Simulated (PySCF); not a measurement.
Ga(F)(Me)2(OH2) (C2H8FGaO), SMILES O.[CH3][Ga]([CH3])[F] (of its parts, which are bonded in the computed structure), neutral, multiplicity 1.

Geometry: PBE0-D3(BJ)/def2-SVP.

Level of theory: PySCF with IEF-PCM-M06-2X/def2-SVP.

The values are the electrostatic part of the solvation free energy, E(continuum) − E(gas) at the gas-phase geometry, in a cavity of scaled van der Waals radii (PySCF's table); cavitation and dispersion terms are not included. A continuum can't describe solvent molecules that bind to the metal. In vacuum the orbital gap is 10.02 eV. The dipole moment in vacuum is 2.79 D.

| solvent | ε | ΔG(elec) (kcal/mol) | dipole (D) | gap (eV) |
|---|---|---|---|---|
| water | 78.36 | -9.2 | 3.36 | 10.34 |
| acetone | 20.49 | -8.7 | 3.33 | 10.34 |
| cyclohexanone | 15.62 | -8.5 | 3.31 | 10.34 |
